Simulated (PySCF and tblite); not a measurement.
The numbers below are computed, except where a source is named.
3 regioisomers of C₆H₇F:

| isomer | SMILES |
| --- | --- |
| A | [F:1][C:2]1=[CH:3][CH2:4][CH2:5][CH:6]=[CH:7]1 |
| B | [F:1][C@@H:2]1[CH:3]=[CH:4][CH:5]=[CH:6][CH2:7]1 |
| C | [F:1][C:2]1=[CH:3][CH:4]=[CH:5][CH2:6][CH2:7]1 |

Each isomer is a Boltzmann average at 298.15 K over at most 5 conformers: GFN2-xTB geometries, energies PBE0/pcSseg-1 (D3(BJ) added where defined), GIAO shieldings PBE0/pcSseg-1, GFN2-xTB thermal terms. Programs: PySCF with density fitting and tblite.

Q: What shifts does each isomer give (ppm; of two unlike H on one atom, a is the less shielded)?

A: 
A: ¹H (against TMS): 6.16 (H6, 1H), 6.14 (H7, 1H), 5.38 (H3, 1H), 2.39 (H4, 2H), 2.25 (H5, 2H). ¹³C (against TMS): 168.4 (C2), 138.3 (C6), 128.6 (C7), 107.1 (C3), 25.9 (C5), 24.6 (C4). ¹⁹F (against CFCl3): -118.1 (F1).

B: ¹H (against TMS): 6.17 (H3, 1H), 6.11 (H5, 1H), 6.09 (H6, 1H), 6.08 (H4, 1H), 5.94 (H2, 1H), 2.73 (H7a, 1H), 2.64 (H7b, 1H). ¹³C (against TMS): 136.4 (C3), 134.1 (C6), 131.4 (C4), 131.1 (C5), 94.0 (C2), 33.8 (C7). ¹⁹F (against CFCl3): -218.0 (F1).

C: ¹H (against TMS): 6.16 (H4, 1H), 5.75 (H3, 1H), 5.70 (H5, 1H), 2.47 (H7, 2H), 2.45 (H6, 2H). ¹³C (against TMS): 173.8 (C2), 131.1 (C4), 127.2 (C5), 108.0 (C3), 28.0 (C6), 27.9 (C7). ¹⁹F (against CFCl3): -93.5 (F1).

Unscaled ¹⁹F shifts at such levels can be off by tens of ppm; differences between conformers or isomers are more reliable. Shifts are unscaled: against experiment ¹³C can be off by 15 ppm or more and ¹H by 0.8 ppm.

The calculation behind this (14 atoms in its input) took 2.4 min on one thread of Arm Neoverse V1, with a peak memory of 0.91 GiB. The host was shared with other jobs, which can slow a run.
